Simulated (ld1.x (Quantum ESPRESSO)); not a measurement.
**Fm (Z = 100) TM: all-electron and pseudo phase curves**

- Element: Fm (Z = 100)
- Generator: ld1.x (Quantum ESPRESSO) 7.5
- Type: norm-conserving Troullier–Martins (Kleinman–Bylander form)
- Functional: PBE
- Relativity: fully relativistic
- Frozen core: [Rn]
- Valence charge: 14
- Reference configuration: 5f11.5 6d0.5 7s2 7p0
- Partial waves: 7p (bound, empty): rc 4.20 bohr; 6d (bound): rc 3.20 bohr; 5f (bound): rc 1.50 bohr; 7s (bound): rc 3.25 bohr
- Local potential: the s channel
- Core correction: none

Open shells are filled in proportion to 2j + 1 (rel_dist='average').

The phase is arctan(r·u′/u) with u = r·R(r), unwrapped; energies in Ry, scanned from -3 to 5 Ry. A pole is an energy at which the radial function vanishes at the test radius. The pseudo phase is shifted by a multiple of π to meet the all-electron one at the reference energy, and phase errors are pseudo minus all-electron; the curves can meet again beyond the range given. Levels narrower than the energy grid can be missing from the lists of poles. n/a: not evaluated, since a narrow level or a reset projector energy made the automatic matching unsafe.

```csv
channel,radius (bohr),reference energy (Ry),"poles, all-electron","poles, pseudo",unbroken range about the reference energy with phases within 0.05 rad,phase error 1 Ry above the reference energy (rad)
s,4.54,-0.33,"-0.00, 2.65","-0.01, 2.28, 4.78",below 0.8,-0.025
p1/2,4.54,-0.11,"0.50, 3.31","0.48, 2.89",below 1.1,-0.020
p3/2,4.54,-0.06,"-1.70, 0.86, 3.94","0.76, 2.89",-1.7 to 1.0,-0.044
d3/2,4.54,-0.11,"0.05, 1.99","0.05, 2.13",below 0.7,+0.187
d5/2,4.54,-0.07,"0.13, 2.10","0.13, 2.23",below 0.7,+0.174
f5/2,4.54,-0.61,"1.52, 4.04",1.78,n/a,n/a
f7/2,4.54,-0.47,"1.54, 4.09",1.79,below 0.4,+0.112
```

Phases in the p3/2 channel:

```csv
E (Ry),all-electron,pseudo
-3.00,1.437,-1.704
-2.76,1.431,-1.710
-2.52,1.423,-1.717
-2.28,1.414,-1.726
-2.04,1.402,-1.736
-1.80,1.375,-1.748
-1.56,-1.752,-1.763
-1.32,-1.778,-1.783
-1.08,-1.806,-1.811
-0.84,-1.848,-1.852
-0.60,-1.917,-1.921
-0.36,-2.059,-2.062
-0.12,-2.507,-2.508
0.12,-3.874,-3.885
0.36,-4.448,-4.466
0.60,-4.620,-4.644
0.84,-4.707,-4.743
1.08,-4.769,-4.833
1.32,-4.827,-4.968
1.56,-4.900,-5.423
1.80,-5.023,-7.190
2.04,-5.359,-7.620
2.28,-6.672,-7.738
2.52,-7.444,-7.797
2.76,-7.639,-7.837
3.00,-7.724,-7.868
3.24,-7.773,-7.897
3.48,-7.807,-7.929
3.72,-7.833,-7.968
3.96,-7.856,-8.026
4.20,-7.877,-8.141
4.44,-7.898,-8.518
4.68,-7.921,-10.111
4.92,-7.949,-10.684
```

The calculation behind this took 5.8 s of wall time on one thread (processor not recorded).
